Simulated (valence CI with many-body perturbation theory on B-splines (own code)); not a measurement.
**Which ion has this spectrum?**

A relativistic CI+MBPT calculation for an atom or ion with 51 electrons gives these levels (cm⁻¹):

| J | Parity | E | g |
| --- | --- | --- | --- |
| 5/2 | odd | 0 | 0.76 |
| 7/2 | odd | 179343 | 0.98 |
| 5/2 | odd | 192072 | 0.91 |
| 3/2 | odd | 199900 | 0.83 |
| 1/2 | odd | 217389 | -0.05 |
| 15/2 | odd | 224685 | 0.99 |
| 9/2 | odd | 232163 | 1.00 |
| 11/2 | odd | 245135 | 1.00 |
| 13/2 | odd | 251001 | 0.99 |
| 7/2 | odd | 265412 | 1.06 |
| 9/2 | odd | 289257 | 1.07 |
| 5/2 | odd | 307143 | 1.23 |
| 11/2 | odd | 318361 | 1.09 |
| 3/2 | odd | 328469 | 1.48 |

The energies are calculated, and their last digits are not significant.

**Question.** Which is it?
A. Fm49+
B. Sg55+
C. Db54+
D. Lr52+

**Answer.** D. Lr52+, ground level (4f5/2^5) J=5/2.

Time and hardware: the calculation behind this took 5.5 min on one thread of Intel Xeon at 2.3 GHz. The host was shared with other jobs, which can slow a run.
